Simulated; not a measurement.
Starting geometry of a relaxation: C2H10OSi2 (intended: SMILES COC[SiH2][SiH3]), torsions set: C1-O2-C3-Si4 = 180 deg, O2-C3-Si4-Si5 = 180 deg, H6-C1-O2-C3 = -60 deg.

```xyz
15

C      2.4576    -0.1307    -1.3913
O      1.2159     0.5145    -1.2230
C      0.4974    -0.1242    -0.1919
Si    -1.1438     0.7385     0.0216
Si    -2.3001    -0.2579     1.6519
H      3.0624    -0.0921    -0.4579
H      2.3222    -1.1840    -1.7241
H      3.0270     0.3997    -2.1818
H      1.0422    -0.0581     0.7762
H      0.2886    -1.1879    -0.4447
H     -1.9036     0.6658    -1.2350
H     -0.9134     2.1464     0.3772
H     -1.5350    -0.1840     2.9052
H     -2.5240    -1.6670     1.2965
H     -3.5933     0.4210     1.8211
```
Charge 0, spin multiplicity 1.

Level of theory: PBE/def2-TZVP, restricted as run.

After 9 energy evaluations the energy has fallen by 17.49 kJ/mol and the intended bonds are there. The end point (Cs): minimum. The set torsions now read -180, -180, -61°.

Final geometry:
Bonds (Å): C1–O2 1.420, C1–H6 1.107, C1–H7 1.107, C1–H8 1.098, O2–C3 1.423, C3–Si4 1.906, C3–H9 1.111, C3–H10 1.111, Si4–Si5 2.353, Si4–H11 1.497, Si4–H12 1.497, Si5–H13 1.498, Si5–H14 1.498, Si5–H15 1.497; angles (°): O2–C1–H6 111.4, O2–C1–H7 111.4, O2–C1–H8 107.2, H6–C1–H7 108.4, H6–C1–H8 109.2, H7–C1–H8 109.2, C1–O2–C3 112.1, O2–C3–Si4 109.0, O2–C3–H9 111.0, O2–C3–H10 111.0, Si4–C3–H9 109.7, Si4–C3–H10 109.7, H9–C3–H10 106.5, C3–Si4–Si5 110.1, C3–Si4–H11 109.7, C3–Si4–H12 109.7, Si5–Si4–H11 109.4, Si5–Si4–H12 109.4, H11–Si4–H12 108.5, Si4–Si5–H13 110.9, Si4–Si5–H14 110.9, Si4–Si5–H15 110.3, H13–Si5–H14 108.0, H13–Si5–H15 108.3, H14–Si5–H15 108.3.

Another start of this set ends 1.21 kJ/mol lower at this level (same bonds; that end against this one: another conformation, O–C–Si–Si torsions 52° against 180°; C1). Bonds are judged by distance (1.2 times the sum of covalent radii, 1.32 for bridging hydrogen, 1.5 where pieces are held stiffly; atoms across a flat four-ring of two O, N, S or halogen bridges, and doubly bridged s-block atoms, are not joined).
